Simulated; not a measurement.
## Nudged elastic band run: ClFH₅NSi

input.yaml

```yaml
crystal:
  periodic: [false, false, false]
  atoms:
    - { symbol: Si, position_ang: [0.200704, 0.000465, -0.211194] }
    - { symbol: F, position_ang: [-0.026325, -0.0007, 1.418147] }
    - { symbol: "N", position_ang: [1.834611, -0.000111, -0.667401] }
    - { symbol: H, position_ang: [2.401201, -0.849094, -0.645091] }
    - { symbol: H, position_ang: [2.402195, 0.848169, -0.643646] }
    - { symbol: H, position_ang: [-0.418065, 1.266844, -0.702186] }
    - { symbol: H, position_ang: [-0.419481, -1.264435, -0.704206] }
    - { symbol: Cl, position_ang: [-2.999007, -0.000466, 1.781975] }
    - { symbol: H, position_ang: [-1.675532, -0.000673, 1.785204] }
basis:
  gaussian: { orbitals: "6-31G*" }
hamiltonian:
  xc: lda
neb:
  order_check: false
  images: 5
  f_tol: 0.03
  max_iterations: 60
  final_atoms:
    - { symbol: Si, position_ang: [-0.34701321, 0.16529859, -0.67829734] }
    - { symbol: F, position_ang: [0.36605963, -1.20761704, 1.93386426] }
    - { symbol: "N", position_ang: [1.29340943, 0.18372349, -0.24843067] }
    - { symbol: H, position_ang: [1.51580121, -0.37604055, 0.5871814] }
    - { symbol: H, position_ang: [1.83293746, 1.04901709, -0.31444803] }
    - { symbol: H, position_ang: [-0.59149796, 1.14187505, -1.78133181] }
    - { symbol: H, position_ang: [-0.83036058, -1.21242618, -0.97225531] }
    - { symbol: Cl, position_ang: [-1.61122647, 0.79519519, 0.91769863] }
    - { symbol: H, position_ang: [-0.32780852, -0.53902664, 1.96762088] }
  initial_path:
    images:
      - { positions_ang: [[0.200704, 0.000465, -0.211194], [-0.026325, -0.0007, 1.418147], [1.834611, -0.000111, -0.667401], [2.401201, -0.849094, -0.645091], [2.402195, 0.848169, -0.643646], [-0.418065, 1.266844, -0.702186], [-0.419481, -1.264435, -0.704206], [-2.999007, -0.000466, 1.781975], [-1.675532, -0.000673, 1.785204]] }
      - { positions_ang: [[0.13491987, 0.00031768, -0.14180337], [-0.03011761, -0.00049521, 1.59094581], [1.80043854, -0.00011185, -0.63582263], [2.34543931, -0.87211364, -0.6776726], [2.34710186, 0.87139476, -0.67381985], [-0.50330614, 1.24173553, -0.63598972], [-0.5043281, -1.24005047, -0.63738254], [-2.77212012, -0.00024092, 1.42605218], [-1.51772661, -0.00043687, 1.79709471]] }
      - { positions_ang: [[0.06913575, 0.00017035, -0.07241274], [-0.03391022, -0.00029042, 1.76374463], [1.76626607, -0.0001127, -0.60424426], [2.28967761, -0.89513329, -0.7102542], [2.29200872, 0.89462052, -0.7039937], [-0.58854728, 1.21662705, -0.56979345], [-0.5891752, -1.21566593, -0.57055907], [-2.54523323, -1.584e-05, 1.07012936], [-1.35992122, -0.00020075, 1.80898542]] }
      - { positions_ang: [[0.00335162, 2.303e-05, -0.0030221], [-0.03770283, -8.563e-05, 1.93654344], [1.73209361, -0.00011356, -0.57266589], [2.23391592, -0.91815293, -0.74283581], [2.23691558, 0.91784628, -0.73416755], [-0.67378842, 1.19151858, -0.50359717], [-0.6740223, -1.1912814, -0.50373561], [-2.31834635, 0.00020924, 0.71420654], [-1.20211582, 3.538e-05, 1.82087614]] }
      - { positions_ang: [[-0.11343666, 0.05511488, -0.22811385], [0.09688466, -0.4025961, 1.93565038], [1.58586555, 0.06116546, -0.46458748], [1.99454435, -0.7374488, -0.29949674], [2.10225621, 0.96156989, -0.59426104], [-0.64635827, 1.17497074, -0.92950872], [-0.72613506, -1.19832966, -0.65990884], [-2.08263972, 0.26520455, 0.78203724], [-0.91068005, -0.17965196, 1.86979105]] }
      - { positions_ang: [[-0.23022493, 0.11020674, -0.45320559], [0.23147214, -0.80510657, 1.93475732], [1.43963749, 0.12244448, -0.35650908], [1.75517278, -0.55674468, 0.14384233], [1.96759684, 1.00529349, -0.45435454], [-0.61892812, 1.15842289, -1.35542026], [-0.77824782, -1.20537792, -0.81608208], [-1.8469331, 0.53019987, 0.84986793], [-0.61924429, -0.3593393, 1.91870596]] }
      - { positions_ang: [[-0.34701321, 0.16529859, -0.67829734], [0.36605963, -1.20761704, 1.93386426], [1.29340943, 0.18372349, -0.24843067], [1.51580121, -0.37604055, 0.5871814], [1.83293746, 1.04901709, -0.31444803], [-0.59149796, 1.14187505, -1.78133181], [-0.83036058, -1.21242618, -0.97225531], [-1.61122647, 0.79519519, 0.91769863], [-0.32780852, -0.53902664, 1.96762088]] }
```

Launched with:

```bash
$ dft run input.yaml --threads 1 --pin off --max-ram 2048MiB --backend cpu --events-out ev --progress --plain --runs-dir out
```

Output, in part (warnings, iteration lines, the closing report on the highest movable image, with atoms numbered from 0):

```
NEB end point (image 0): max|allowed force component| = 2.097e-2 eV/Å (the criterion of neb.relax_end_points is 1.000e-2)
NEB end point (image 6): max|allowed force component| = 2.213e-2 eV/Å (the criterion of neb.relax_end_points is 1.000e-2)
NEB iter   1: max|band force component| = 6.668e0 eV/Å  barrier→ = 2.0895 eV  barrier← = 1.7001 eV  Δτ_max = 0.1949 Å  (183 SCF iters)
NEB iter   2: max|band force component| = 1.515e0 eV/Å  barrier→ = 1.2892 eV  barrier← = 0.8998 eV  Δτ_max = 0.1923 Å  (146 SCF iters)
NEB iter   3: max|band force component| = 8.945e-1 eV/Å  barrier→ = 1.0975 eV  barrier← = 0.7081 eV  Δτ_max = 0.2000 Å  (152 SCF iters)
NEB iter   4: max|band force component| = 6.562e-1 eV/Å  barrier→ = 1.1357 eV  barrier← = 0.7463 eV  Δτ_max = 0.1953 Å  (146 SCF iters)
NEB iter   5: max|band force component| = 6.503e-1 eV/Å  barrier→ = 1.0874 eV  barrier← = 0.6980 eV  Δτ_max = 0.1929 Å  (138 SCF iters)
NEB iter   6: max|band force component| = 4.411e-1 eV/Å  barrier→ = 1.0609 eV  barrier← = 0.6715 eV  CI = image 3  Δτ_max = 0.1330 Å  (141 SCF iters)
NEB iter   7: max|band force component| = 3.914e-1 eV/Å  barrier→ = 1.0491 eV  barrier← = 0.6597 eV  CI = image 3  Δτ_max = 0.0827 Å  (141 SCF iters)
NEB iter   8: max|band force component| = 2.915e-1 eV/Å  barrier→ = 1.0245 eV  barrier← = 0.6351 eV  CI = image 3  Δτ_max = 0.1122 Å  (141 SCF iters)
NEB iter   9: max|band force component| = 2.628e-1 eV/Å  barrier→ = 1.0051 eV  barrier← = 0.6157 eV  CI = image 3  Δτ_max = 0.0568 Å  (143 SCF iters)
NEB iter  10: max|band force component| = 1.461e-1 eV/Å  barrier→ = 0.9927 eV  barrier← = 0.6033 eV  CI = image 3  Δτ_max = 0.0565 Å  (141 SCF iters)
NEB iter  11: max|band force component| = 1.404e-1 eV/Å  barrier→ = 0.9848 eV  barrier← = 0.5954 eV  CI = image 3  Δτ_max = 0.0565 Å  (139 SCF iters)
NEB iter  12: max|band force component| = 1.435e-1 eV/Å  barrier→ = 0.9805 eV  barrier← = 0.5912 eV  CI = image 3  Δτ_max = 0.0283 Å  (139 SCF iters)
NEB iter  13: max|band force component| = 5.646e-2 eV/Å  barrier→ = 0.9793 eV  barrier← = 0.5899 eV  CI = image 3  Δτ_max = 0.0565 Å  (140 SCF iters)
NEB iter  14: max|band force component| = 3.734e-2 eV/Å  barrier→ = 0.9788 eV  barrier← = 0.5894 eV  CI = image 3  Δτ_max = 0.0543 Å  (141 SCF iters)
NEB iter  15: max|band force component| = 4.057e-2 eV/Å  barrier→ = 0.9787 eV  barrier← = 0.5893 eV  CI = image 3  Δτ_max = 0.0240 Å  (129 SCF iters)
NEB iter  16: max|band force component| = 3.350e-2 eV/Å  barrier→ = 0.9786 eV  barrier← = 0.5892 eV  CI = image 3  Δτ_max = 0.0272 Å  (120 SCF iters)
NEB iter  17: max|band force component| = 2.408e-2 eV/Å  barrier→ = 0.9786 eV  barrier← = 0.5892 eV  CI = image 3  Δτ_max = 0.0000 Å  (257 SCF iters)
Total energy: -24585.99326438 eV, -903.5185874811 hartree
Atom 0 at    -0.159193    -0.086444    -0.250105 Å, force    -0.000889     0.002222    -0.001629 eV/Å
Atom 1 at     0.057083    -0.811990     1.443600 Å, force    -0.002584     0.000633     0.005129 eV/Å
Atom 2 at     1.523633     0.162832    -0.314288 Å, force     0.000390     0.001540    -0.004913 eV/Å
Atom 3 at     2.217446    -0.349770     0.231069 Å, force    -0.002260    -0.000552     0.000924 eV/Å
Atom 4 at     1.910387     0.910027    -0.889843 Å, force     0.001242    -0.000381     0.001173 eV/Å
Atom 5 at    -0.581028     1.064621    -1.117298 Å, force     0.001950    -0.000691    -0.001448 eV/Å
Atom 6 at    -0.785831    -1.343395    -0.756474 Å, force     0.000627     0.000066    -0.000060 eV/Å
Atom 7 at    -1.970553     0.717577     1.262136 Å, force    -0.000883    -0.001050     0.002059 eV/Å
Atom 8 at    -0.911642    -0.263459     1.802804 Å, force     0.002407    -0.001787    -0.001234 eV/Å
Dipole moment:     0.589266    -0.068744    -0.100132 e Å
```

It converged. A vibrational analysis at the climbing image gives one clearly imaginary mode, 336i cm⁻¹: a first-order saddle point. The orbitals stay closed-shell, which can raise the energy where a bond breaks towards radicals; this wasn't checked here.

Final band (atoms are numbered from 1 in the order of the input):

```
image  path coordinate (Å)  energy (eV)  Si1–F2 (Å)  Cl8–H9 (Å)  Si1–Cl8 (Å)
    0                 0.00         0.00        1.65        1.32         3.77
    1                 1.14         0.00        1.64        1.32         3.91
    2                 2.28         0.22        1.65        1.33         3.34
    3                 3.42         0.98        1.86        1.54         2.49
    4                 4.05         0.68        2.22        1.85         2.21
    5                 4.68         0.45        2.65        2.04         2.14
    6                 5.31         0.39        3.04        2.13         2.13
```

Run time: 120 s on 1 thread of Arm Neoverse V2, on a shared host, peak memory 0.12 GiB.
